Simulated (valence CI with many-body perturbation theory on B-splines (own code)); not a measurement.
**E1 line list for Lv85+**

Computed by relativistic CI+MBPT: three valence electrons over a frozen Dirac-Fock core [Ar] 3d10, radial functions for each j: 11 s, 11 p, 9 d, 7 f, 5 g, 2 h, 1 i, with the one-electron correlation potential Σ1 (screened to all orders), the two-electron term Σ2, the three-electron term Σ3, Breit, model QED; selected single and double excitations, second order for the rest (own B-spline code, finite nucleus).

No measured spectrum was set against this ion. As an estimate, large intervals hold to a few tenths of a per cent, small ones and those within an open d or f shell to about a per cent. The start configuration was taken from a lighter ion of the sequence.

Lines 151 to 200 of 260 in falling wavelength, among levels below 27092 × 10³ cm⁻¹, chosen from the strongest by gf and those to the six lowest levels. Wavelengths and rates use the calculated energies. Electric multipoles are in the length gauge, E1 and E2 with the static RPA response of the core. Weak lines are less certain than strong ones. Lines between different terms over intervals too small for the method are left out, as are lines whose strength nearly cancels. The highest levels of a list are the least certain.

Levels are named by their leading jj configuration (3d3/2^4 stands for four electrons in 3d with j = 3/2), which in mixed levels can hold well under half, so a name can repeat and another be missing. Letters in brackets count levels of one name in rising energy.

```tsv
λ vac (Å)	Upper	Lower	A (s⁻¹)	S (a.u.)
8.735	(4p1/2 4p3/2^2) J=1/2	(4s 4p1/2 4p3/2) J=1/2	1.41e+13	9.28e-03
8.728	(4p1/2 4p3/2 4d3/2) J=7/2	(4s 4p1/2 4d3/2) J=5/2	3.84e+13	1.01e-01
8.728	(4p1/2 4p3/2 4d3/2) J=3/2 [b]	(4s 4p1/2 4d3/2) J=1/2	1.33e+13	1.75e-02
8.715	(4p1/2 4p3/2^2) J=1/2	(4s 4p1/2 4p3/2) J=3/2 [b]	4.28e+13	2.80e-02
8.710	(4p1/2^2 4p3/2) J=3/2	(4s 4p1/2^2) J=1/2	2.21e+13	2.88e-02
8.708	(4s 4p3/2 4d3/2) J=5/2 [b]	(4s^2 4d3/2) J=3/2	7.25e+13	1.42e-01
8.707	(4s 4p1/2 4p3/2) J=3/2 [b]	(4s^2 4p1/2) J=1/2	3.26e+13	4.25e-02
8.707	(4p1/2 4p3/2 4d3/2) J=1/2 [b]	(4s 4p1/2 4d3/2) J=1/2	2.29e+13	1.49e-02
8.703	(4p1/2 4p3/2^2) J=3/2	(4s 4p1/2 4p3/2) J=5/2	4.79e+12	6.24e-03
8.699	(4p1/2 4p3/2 4d3/2) J=5/2 [a]	(4s 4p1/2 4d3/2) J=3/2 [a]	1.54e+13	3.01e-02
8.695	(4p1/2 4p3/2 4d5/2) J=3/2	(4s 4p1/2 4d5/2) J=5/2 [a]	1.04e+13	1.35e-02
8.692	(4s 4p3/2^2) J=1/2	(4s^2 4p3/2) J=3/2	3.88e+13	2.51e-02
8.688	(4s 4p1/2 4p3/2) J=1/2	(4s^2 4p1/2) J=1/2	5.40e+13	3.50e-02
8.687	(4p1/2 4p3/2^2) J=5/2	(4s 4p1/2 4p3/2) J=5/2	2.35e+13	4.57e-02
8.685	(4s 4p3/2 4d3/2) J=1/2 [b]	(4s^2 4d3/2) J=3/2	5.90e+13	3.82e-02
8.680	(4p1/2 4p3/2 4d5/2) J=5/2	(4s 4p1/2 4d5/2) J=5/2 [a]	2.76e+12	5.34e-03
8.677	(4s 4p3/2 4d5/2) J=3/2 [b]	(4s^2 4d5/2) J=5/2	4.76e+13	6.14e-02
8.671	(4p1/2 4p3/2 4d3/2) J=3/2 [a]	(4s 4p1/2 4d3/2) J=3/2 [a]	2.63e+13	3.38e-02
8.666	(4p1/2 4p3/2 4d3/2) J=1/2 [a]	(4s 4p1/2 4d3/2) J=3/2 [a]	3.89e+13	2.50e-02
8.663	(4s 4p3/2^2) J=3/2	(4s^2 4p3/2) J=3/2	8.01e+13	1.03e-01
8.644	(4s 4p3/2 4d5/2) J=5/2 [b]	(4s^2 4d5/2) J=5/2	4.47e+13	8.54e-02
8.599	(4p1/2 4p3/2^2) J=3/2	(4s 4p1/2 4p3/2) J=3/2 [a]	3.62e+13	4.54e-02
8.584	(4p1/2 4p3/2^2) J=5/2	(4s 4p1/2 4p3/2) J=3/2 [a]	1.49e+11	2.79e-04
8.572	(4p1/2 4p3/2 4d3/2) J=5/2 [b]	(4s 4p1/2 4d3/2) J=5/2	2.18e+12	4.07e-03
8.493	(4p1/2 4p3/2^2) J=1/2	(4s 4p1/2 4p3/2) J=3/2 [a]	2.81e+12	1.70e-03
8.472	(4p1/2 4p3/2 4d3/2) J=5/2 [b]	(4s 4p1/2 4d3/2) J=3/2 [a]	4.07e+12	7.33e-03
8.403	(4s 4p1/2 4d3/2) J=3/2 [a]	(4s 4p1/2^2) J=1/2	2.10e+12	2.46e-03
8.366	(4p1/2 4p3/2 4d3/2) J=3/2 [a]	(4p1/2^2 4p3/2) J=3/2	3.86e+12	4.46e-03
8.358	(4s 4p3/2 4d3/2) J=3/2 [a]	(4s 4p1/2 4p3/2) J=3/2 [b]	1.27e+11	1.47e-04
8.354	(4s 4p3/2 4d3/2) J=1/2 [a]	(4s 4p1/2 4p3/2) J=3/2 [b]	2.57e+12	1.48e-03
8.350	(4s 4p3/2 4d3/2) J=5/2 [a]	(4s 4p1/2 4p3/2) J=3/2 [b]	1.83e+12	3.16e-03
8.333	(4s 4d3/2^2) J=3/2	(4s 4p1/2 4d3/2) J=3/2 [b]	2.50e+12	2.85e-03
8.304	(4s 4d3/2^2) J=3/2	(4s 4p1/2 4d3/2) J=1/2	4.48e+13	5.06e-02
8.261	(4s 4d3/2^2) J=5/2	(4s 4p1/2 4d3/2) J=3/2 [b]	6.31e+13	1.05e-01
8.246	(4s 4p3/2 4d3/2) J=3/2 [a]	(4s 4p1/2 4p3/2) J=5/2	7.92e+12	8.77e-03
8.238	(4s 4p3/2 4d3/2) J=5/2 [a]	(4s 4p1/2 4p3/2) J=5/2	3.56e+13	5.89e-02
8.203	(4s 4p3/2 4d3/2) J=3/2 [b]	(4s 4p1/2 4p3/2) J=1/2	2.93e+13	3.20e-02
8.198	(4s 4p3/2 4d3/2) J=7/2	(4s 4p1/2 4p3/2) J=5/2	4.53e+13	9.86e-02
8.191	(4s 4d3/2^2) J=1/2	(4s 4p1/2 4d3/2) J=3/2 [b]	6.54e+13	3.55e-02
8.188	(4p1/2 4p3/2 4d3/2) J=3/2 [b]	(4p1/2^2 4p3/2) J=3/2	6.87e+13	7.45e-02
8.186	(4s 4p3/2 4d3/2) J=3/2 [b]	(4s 4p1/2 4p3/2) J=3/2 [b]	3.24e+13	3.50e-02
8.181	(4p1/2 4p3/2 4d3/2) J=5/2 [b]	(4p1/2^2 4p3/2) J=3/2	4.21e+13	6.82e-02
8.173	(4s 4p1/2 4d3/2) J=1/2	(4s 4p1/2^2) J=1/2	6.18e+13	3.33e-02
8.171	(4s 4d3/2^2) J=3/2	(4s 4p1/2 4d3/2) J=5/2	3.83e+12	4.12e-03
8.171	(4p1/2 4p3/2 4d3/2) J=1/2 [b]	(4p1/2^2 4p3/2) J=3/2	5.30e+13	2.85e-02
8.163	(4s 4d3/2^2) J=1/2	(4s 4p1/2 4d3/2) J=1/2	4.17e+13	2.24e-02
8.155	(4s 4p3/2 4d3/2) J=5/2 [b]	(4s 4p1/2 4p3/2) J=3/2 [b]	3.72e+13	5.98e-02
8.155	(4s^2 4d3/2) J=3/2	(4s^2 4p1/2) J=1/2	6.66e+13	7.13e-02
8.154	(4s 4p3/2 4d3/2) J=3/2 [a]	(4s 4p1/2 4p3/2) J=3/2 [a]	4.02e+13	4.30e-02
8.152	(4s 4p3/2 4d3/2) J=1/2 [b]	(4s 4p1/2 4p3/2) J=1/2	5.12e+13	2.74e-02
```

Cost: the run behind this needed 2 min (wall time) on one thread of Arm Neoverse V1. The host was shared with other jobs.
